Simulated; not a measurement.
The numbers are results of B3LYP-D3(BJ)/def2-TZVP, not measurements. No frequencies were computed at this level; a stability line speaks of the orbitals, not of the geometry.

Input:
```yaml
crystal:
  periodic: [false, false, false]
  atoms:
    - { symbol: Al, position_ang: [-0.86076, -0.000339, -0.210914] }
    - { symbol: Ge, position_ang: [1.326189, -0.099681, 0.898547] }
    - { symbol: Cl, position_ang: [2.929719, 0.059204, -0.530575] }
    - { symbol: H, position_ang: [-1.654988, 1.385221, -0.021628] }
    - { symbol: H, position_ang: [-1.740161, -1.344406, -0.13543] }
basis:
  gaussian: { orbitals: def2-tzvp }
hamiltonian:
  xc: b3lyp
  dispersion: d3bj
relax:
  max_steps: 150
magnetization:
  spin_polarized: true
  initial_magnetization: 2
```

Output:

```
Functional definition: B3LYP
999 factors; their error is unknown
mean field evaluation 1: about -75671.0677 eV, gradient 1.5e1 eV
mean field evaluation 2: about -75671.1025 eV, gradient 1.7e1 eV
mean field evaluation 4: about -75672.0580 eV, gradient 6.5e-1 eV
mean field evaluation 8: about -75672.3178 eV, gradient 2.6e-2 eV
mean field evaluation 16: about -75672.3178 eV, gradient 1.0e-4 eV
mean field -75672.31780475 eV, -2780.9063867854 hartree, gradient 6.5e-5 eV, S^2 2.005871; 1 other end points of the search recorded, 0 dependent functions left out
reference -75672.31807174 eV, -2780.9063965971 hartree; 33, 31 occupied and 101, 103 virtual orbitals, 999 factors
relax step   1: F+E_penalty+E_count = -75672.54395320 eV  Δ(F+E_penalty+E_count) = +0.000e0 eV  max|allowed force component| = 1.132e0 eV/Å  Δτ_max = 0.0000 Å  (45 SCF iters, accepted)
these checks for a lower state are left out or cut short: starts, cluster_reference, orbital_swaps, neighbouring_geometries, increment
999 factors; their error is unknown
mean field -75672.50592414 eV, -2780.9133000455 hartree, gradient 1.9e-5 eV, S^2 2.005001; 0 other end points of the search recorded, 0 dependent functions left out
reference -75672.50619482 eV, -2780.9133099926 hartree; 33, 31 occupied and 101, 103 virtual orbitals, 999 factors
relax step   2: F+E_penalty+E_count = -75672.72438795 eV  Δ(F+E_penalty+E_count) = -1.804e-1 eV  max|allowed force component| = 3.490e-1 eV/Å  Δτ_max = 0.1971 Å  (37 SCF iters, accepted)
these checks for a lower state are left out or cut short: starts, cluster_reference, orbital_swaps, neighbouring_geometries, increment
999 factors; their error is unknown
mean field evaluation 32: about -75672.5318 eV, gradient 8.8e-2 eV
mean field -75672.53199133 eV, -2780.9142579970 hartree, gradient 1.2e-5 eV, S^2 2.004684; 0 other end points of the search recorded, 0 dependent functions left out
reference -75672.53226218 eV, -2780.9142679506 hartree; 33, 31 occupied and 101, 103 virtual orbitals, 999 factors
relax step   3: F+E_penalty+E_count = -75672.75022821 eV  Δ(F+E_penalty+E_count) = -2.584e-2 eV  max|allowed force component| = 1.678e-1 eV/Å  Δτ_max = 0.0477 Å  (35 SCF iters, accepted)
these checks for a lower state are left out or cut short: starts, cluster_reference, orbital_swaps, neighbouring_geometries, increment
999 factors; their error is unknown
mean field -75672.59158753 eV, -2780.9164481168 hartree, gradient 1.2e-5 eV, S^2 2.004099; 0 other end points of the search recorded, 0 dependent functions left out
reference -75672.59185585 eV, -2780.9164579775 hartree; 33, 31 occupied and 101, 103 virtual orbitals, 999 factors
relax step   4: F+E_penalty+E_count = -75672.81126587 eV  Δ(F+E_penalty+E_count) = -6.104e-2 eV  max|allowed force component| = 4.337e-1 eV/Å  Δτ_max = 0.1959 Å  (38 SCF iters, accepted)
these checks for a lower state are left out or cut short: starts, cluster_reference, orbital_swaps, neighbouring_geometries, increment
999 factors; their error is unknown
mean field -75672.64956937 eV, -2780.9185789103 hartree, gradient 5.7e-5 eV, S^2 2.003978; 0 other end points of the search recorded, 0 dependent functions left out
reference -75672.64983679 eV, -2780.9185887379 hartree; 33, 31 occupied and 101, 103 virtual orbitals, 999 factors
relax step   5: F+E_penalty+E_count = -75672.87153539 eV  Δ(F+E_penalty+E_count) = -6.027e-2 eV  max|allowed force component| = 7.784e-1 eV/Å  Δτ_max = 0.1952 Å  (34 SCF iters, accepted)
these checks for a lower state are left out or cut short: starts, cluster_reference, orbital_swaps, neighbouring_geometries, increment
999 factors; their error is unknown
mean field -75672.79719480 eV, -2780.9240040448 hartree, gradient 3.5e-5 eV, S^2 2.003784; 0 other end points of the search recorded, 0 dependent functions left out
reference -75672.79746101 eV, -2780.9240138279 hartree; 33, 31 occupied and 101, 103 virtual orbitals, 999 factors
relax step   6: F+E_penalty+E_count = -75673.01963448 eV  Δ(F+E_penalty+E_count) = -1.481e-1 eV  max|allowed force component| = 5.129e-1 eV/Å  Δτ_max = 0.1979 Å  (33 SCF iters, accepted)
these checks for a lower state are left out or cut short: starts, cluster_reference, orbital_swaps, neighbouring_geometries, increment
999 factors; their error is unknown
mean field -75672.88297466 eV, -2780.9271563963 hartree, gradient 2.9e-5 eV, S^2 2.003596; 0 other end points of the search recorded, 0 dependent functions left out
reference -75672.88323914 eV, -2780.9271661160 hartree; 33, 31 occupied and 101, 103 virtual orbitals, 999 factors
relax step   7: F+E_penalty+E_count = -75673.10710429 eV  Δ(F+E_penalty+E_count) = -8.747e-2 eV  max|allowed force component| = 2.468e-1 eV/Å  Δτ_max = 0.1948 Å  (34 SCF iters, accepted)
these checks for a lower state are left out or cut short: starts, cluster_reference, orbital_swaps, neighbouring_geometries, increment
999 factors; their error is unknown
mean field evaluation 64: about -75672.6444 eV, gradient 3.0e-1 eV
mean field -75672.90235600 eV, -2780.9278686475 hartree, gradient 4.1e-5 eV, S^2 2.003567; 0 other end points of the search recorded, 0 dependent functions left out
reference -75672.90261759 eV, -2780.9278782607 hartree; 33, 31 occupied and 101, 103 virtual orbitals, 999 factors
relax step   8: F+E_penalty+E_count = -75673.12787600 eV  Δ(F+E_penalty+E_count) = -2.077e-2 eV  max|allowed force component| = 3.561e-1 eV/Å  Δτ_max = 0.1956 Å  (34 SCF iters, accepted)
these checks for a lower state are left out or cut short: starts, cluster_reference, orbital_swaps, neighbouring_geometries, increment
999 factors; their error is unknown
mean field -75672.91527860 eV, -2780.9283435445 hartree, gradient 5.9e-5 eV, S^2 2.003550; 0 other end points of the search recorded, 0 dependent functions left out
reference -75672.91554021 eV, -2780.9283531585 hartree; 33, 31 occupied and 101, 103 virtual orbitals, 999 factors
relax step   9: F+E_penalty+E_count = -75673.14094990 eV  Δ(F+E_penalty+E_count) = -1.307e-2 eV  max|allowed force component| = 8.939e-2 eV/Å  Δτ_max = 0.0413 Å  (30 SCF iters, accepted)
these checks for a lower state are left out or cut short: starts, cluster_reference, orbital_swaps, neighbouring_geometries, increment
999 factors; their error is unknown
mean field -75672.91609608 eV, -2780.9283735862 hartree, gradient 3.0e-5 eV, S^2 2.003529; 0 other end points of the search recorded, 0 dependent functions left out
reference -75672.91635822 eV, -2780.9283832196 hartree; 33, 31 occupied and 101, 103 virtual orbitals, 999 factors
relax step  10: F+E_penalty+E_count = -75673.14121653 eV  Δ(F+E_penalty+E_count) = -2.666e-4 eV  max|allowed force component| = 2.170e-2 eV/Å  Δτ_max = 0.0245 Å  (32 SCF iters, accepted)
these checks for a lower state are left out or cut short: starts, cluster_reference, orbital_swaps, neighbouring_geometries, increment
999 factors; their error is unknown
mean field -75672.91578490 eV, -2780.9283621504 hartree, gradient 3.7e-5 eV, S^2 2.003542; 0 other end points of the search recorded, 0 dependent functions left out
reference -75672.91604662 eV, -2780.9283717684 hartree; 33, 31 occupied and 101, 103 virtual orbitals, 999 factors
relax step  11: F+E_penalty+E_count = -75673.14134227 eV  Δ(F+E_penalty+E_count) = -1.257e-4 eV  max|allowed force component| = 1.895e-2 eV/Å  Δτ_max = 0.0119 Å  (30 SCF iters, accepted)
these checks for a lower state are left out or cut short: starts, cluster_reference, orbital_swaps, neighbouring_geometries, increment
999 factors; their error is unknown
mean field -75672.91606570 eV, -2780.9283724699 hartree, gradient 1.8e-5 eV, S^2 2.003541; 0 other end points of the search recorded, 0 dependent functions left out
reference -75672.91632760 eV, -2780.9283820942 hartree; 33, 31 occupied and 101, 103 virtual orbitals, 999 factors
relax step  12: F+E_penalty+E_count = -75673.14141033 eV  Δ(F+E_penalty+E_count) = -6.806e-5 eV  max|allowed force component| = 1.842e-3 eV/Å  Δτ_max = 0.0052 Å  (28 SCF iters, accepted)
999 factors; their error is unknown
mean field evaluation 96: about -75672.6597 eV, gradient 3.5e-1 eV
mean field -75672.91606570 eV, -2780.9283724699 hartree, gradient 1.9e-5 eV, S^2 2.003541; 1 other end points of the search recorded, 0 dependent functions left out
reference -75672.91632760 eV, -2780.9283820942 hartree; 33, 31 occupied and 101, 103 virtual orbitals, 999 factors
Total energy: -75673.14167222 eV, -2780.9366633563 hartree
Atom 0 at    -0.961778    -0.097426    -0.005777 Å, force     0.001079    -0.000376     0.000241 eV/Å
Atom 1 at     1.388829    -0.808612     0.399841 Å, force    -0.001842     0.000441    -0.000283 eV/Å
Atom 2 at     2.803950     0.767764    -0.182790 Å, force     0.000012     0.000039    -0.000011 eV/Å
Atom 3 at    -1.216047     1.334314    -0.608256 Å, force     0.000326     0.000033    -0.000015 eV/Å
Atom 4 at    -2.014955    -1.196041     0.396982 Å, force     0.000425    -0.000138     0.000068 eV/Å
Dipole moment:    -0.328094    -0.214244     0.072677 e Å
```

Cost: roughly 80 core-seconds.
